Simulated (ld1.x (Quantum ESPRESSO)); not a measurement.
Logarithmic derivatives: nobelium, PAW

* Element: No
* Generator: ld1.x (Quantum ESPRESSO) 7.5
* Type: PAW
* Functional: PBE
* Relativity: scalar-relativistic
* Frozen core: [Xe] 4f14 5d10 6s2
* Valence charge: 22
* Reference configuration: 5f13 6p6 6d1 7s2 7p0
* Partial waves: 7s (bound): rcut 2.65, rcutus 2.90 bohr; 7s channel at 0.05 Ry: rcut 2.65, rcutus 2.90 bohr; 6p (bound): rcut 2.00, rcutus 2.30 bohr; 7p (bound, empty): rcut 2.00, rcutus 2.30 bohr; 6d (bound): rcut 2.25, rcutus 3.05 bohr; 6d channel at 2.45 Ry: rcut 2.25, rcutus 3.05 bohr; 5f (bound): rcut 0.90, rcutus 1.00 bohr; 5f channel at 0.9 Ry: rcut 0.90, rcutus 1.00 bohr
* Local potential: all-electron potential smoothed inside 2.85 bohr (lloc = -1)
* Core correction: a·sin(br)/r model core inside 1.05 bohr
* Augmentation charge: GAUSS, radius 0.80 bohr

The phase is arctan(r·u′/u) with u = r·R(r), unwrapped; energies in Ry, scanned from -4 to 5 Ry. A pole is an energy at which the radial function vanishes at the test radius. The pseudo phase is shifted by a multiple of π to meet the all-electron one at the reference energy, and phase errors are pseudo minus all-electron; the curves can meet again beyond the range given. Levels narrower than the energy grid can be missing from the lists of poles.

Q: For each channel, where are the poles, and over which energies does the pseudopotential scatter like the atom?

A:

| channel | radius (bohr) | reference energy (Ry) | poles, all-electron | poles, pseudo | unbroken range about the reference energy with phases within 0.05 rad | phase error 1 Ry above the reference energy (rad) |
| --- | --- | --- | --- | --- | --- | --- |
| s | 3.30 | -0.37 | 0.91 | 0.91, 1.47 | below 1.4 | -0.000 |
| p | 3.30 | -0.08 | -2.10, 2.47 | -2.10, 2.44 | below 4.3 | -0.001 |
| d | 3.30 | -0.10 | 0.45, 4.79 | 0.47 | below 5.0 | +0.011 |
| f | 3.30 | -0.81 | -0.80, 2.96 | -0.80, 2.97 | below 4.6 | +0.000 |

Phases in the p channel:

| E (Ry) | all-electron | pseudo |
| --- | --- | --- |
| -4.00 | 1.406 | 1.406 |
| -3.76 | 1.399 | 1.399 |
| -3.52 | 1.391 | 1.391 |
| -3.28 | 1.382 | 1.382 |
| -3.04 | 1.370 | 1.370 |
| -2.80 | 1.353 | 1.353 |
| -2.56 | 1.323 | 1.323 |
| -2.32 | 1.214 | 1.214 |
| -2.08 | -1.614 | -1.614 |
| -1.84 | -1.747 | -1.747 |
| -1.60 | -1.787 | -1.787 |
| -1.36 | -1.818 | -1.818 |
| -1.12 | -1.851 | -1.851 |
| -0.88 | -1.891 | -1.891 |
| -0.64 | -1.945 | -1.945 |
| -0.40 | -2.023 | -2.023 |
| -0.16 | -2.150 | -2.150 |
| 0.08 | -2.388 | -2.388 |
| 0.32 | -2.877 | -2.877 |
| 0.56 | -3.612 | -3.613 |
| 0.80 | -4.108 | -4.109 |
| 1.04 | -4.348 | -4.349 |
| 1.28 | -4.478 | -4.479 |
| 1.52 | -4.557 | -4.559 |
| 1.76 | -4.612 | -4.614 |
| 2.00 | -4.653 | -4.655 |
| 2.24 | -4.686 | -4.688 |
| 2.48 | -4.713 | -4.716 |
| 2.72 | -4.738 | -4.742 |
| 2.96 | -4.761 | -4.766 |
| 3.20 | -4.784 | -4.791 |
| 3.44 | -4.808 | -4.818 |
| 3.68 | -4.835 | -4.849 |
| 3.92 | -4.866 | -4.889 |
| 4.16 | -4.905 | -4.942 |
| 4.40 | -4.958 | -5.026 |
| 4.64 | -5.036 | -5.180 |
| 4.88 | -5.170 | -5.548 |

Timing: the calculation behind this needed 1.4 s on one thread (processor not recorded).
